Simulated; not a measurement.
Calculated with an electronic-structure code (gas phase, PBE0-D4/def2-TZVP geometries, no zero-point term in ΔE). CCSD(T)/CBS adds triple-zeta CCSD(T) − MP2 to the extrapolated MP2 energy (def2 sets, frozen cores). Functionals use def2-TZVPP. B3LYP here is the variant with VWN-RPA as its local correlation; programs differ in this. def2 core potentials past Kr. For Br, Sn outer-core shells are correlated without core-valence functions, which leaves a few kJ/mol of doubt a bond. Scalar relativity is left out up to krypton. Each species was taken in one conformer, which may not be the lowest.

Consider the redistribution: `C=[N][SnH]([CH3])[OH]` + `O[SiH2][SiH2]Br` → `[CH3][SnH]([OH])[Br]` + `C=N[SiH2][SiH2]O`.

`C=[N][SnH]([CH3])[OH]`:

Cartesian coordinates in Å:
```
C -0.257 0.258 -2.389
N 0.561 0.589 -1.491
Sn 0.612 -0.484 0.259
C 0.242 0.857 1.870
O -0.825 -1.839 0.157
H -0.292 0.833 -3.326
H -0.965 -0.583 -2.327
H 2.056 -1.384 0.319
H 1.022 1.619 1.895
H -0.721 1.345 1.723
H 0.236 0.317 2.816
H -1.668 -1.528 0.493
```

`O[SiH2][SiH2]Br`:

```xyz
9

O    -0.379    1.512   -1.257
Si   -0.515    0.959    0.289
Si    0.674   -1.059    0.460
Br    0.176   -2.114   -1.460
H    -0.459    0.852   -1.951
H    -1.929    0.688    0.672
H     0.034    2.014    1.175
H     2.151   -0.911    0.496
H     0.247   -1.940    1.576
```

`[CH3][SnH]([OH])[Br]`:

```xyz
9

C    -0.580   -1.314    0.361
Sn   -0.107    0.701   -0.070
O     1.819    0.846    0.254
Br   -0.455    1.138   -2.497
H    -1.633   -1.502    0.154
H     0.038   -1.951   -0.271
H    -0.366   -1.520    1.410
H    -0.928    1.953    0.750
H     2.212    1.650   -0.092
```

`C=N[SiH2][SiH2]O`:

```xyz
12

C     1.931    0.911    0.866
N     1.003    0.063    0.807
Si   -0.712    0.434    0.731
Si   -1.266   -0.737   -1.229
O    -0.199   -1.998   -1.263
H     1.770    1.998    0.926
H     2.978    0.587    0.862
H    -0.981    1.905    0.724
H    -1.334   -0.165    1.941
H    -2.650   -1.278   -1.241
H    -1.110    0.142   -2.424
H     0.570   -1.862   -0.699
```

| level | ΔE (kJ/mol) | difference from CCSD(T)/CBS |
| --- | --- | --- |
| r2SCAN-D4 | -59.3 | -5.7 |
| PBE0-D4 | -58.3 | -4.7 |
| B3LYP-D4 | -60.9 | -7.3 |
| ωB97M-V | -57.5 | -3.9 |
| B2PLYP | -58.2 | -4.6 |
| r2SCAN | -59.3 | -5.7 |
| PBE0 | -58.6 | -5.0 |
| B3LYP | -61.7 | -8.1 |
| HF/def2-TZVPP | -69.3 | -15.7 |
| MP2/def2-TZVPP | -51.8 | 1.8 |
| SCS-MP2/def2-TZVPP | -52.9 | 0.7 |
| CCSD(T)/def2-TZVPP | -51.8 | 1.8 |
| MP2/def2-QZVPP | -53.1 | 0.5 |
| HF/CBS(def2) | -70.0 | -16.4 |
| MP2/CBS(def2) | -53.7 | -0.1 |
| CCSD/CBS(def2) | -55.9 | -2.3 |
| CCSD(T)/CBS | -53.6 | 0 |

Largest T1 diagnostic among the species: 0.014.

In def2-TZVPP, CCSD(T) changes the Hartree–Fock value by +17.5 kJ/mol (the triples alone add +2.3 kJ/mol) and MP2 changes it by +17.4 kJ/mol. From PBE to PBE0 (25 % exact exchange), in def2-TZVPP and without D4, ΔE moves by −3.1 kJ/mol.

CCSD(T)/CBS has its own doubt, a few kJ/mol and more with outer-core shells, so smaller differences from it don't rank the levels.

Wall times of runs on species here (9 to 12 atoms): PBE0-D4/def2-TZVPP single point (4 runs), 2.1 to 6 s each; B3LYP-D4/def2-TZVPP single point (4 runs), 3.3 to 11 s each; B97M-V/def2-TZVPP single point (3 runs), 5.5 to 11 s each; MP2/def2-QZVPP single point (4 runs), 15 to 58 s each; PBE0-D4/def2-TZVP relaxation (4 runs), 28 s to 1.7 min each; CCSD(T)/def2-TZVPP single point (4 runs), 2.2 to 10 min each. They ran on 4 threads of various AMD EPYC, Arm Neoverse and Intel Xeon processors (where recorded). Some hosts were shared, and the program was a development build.
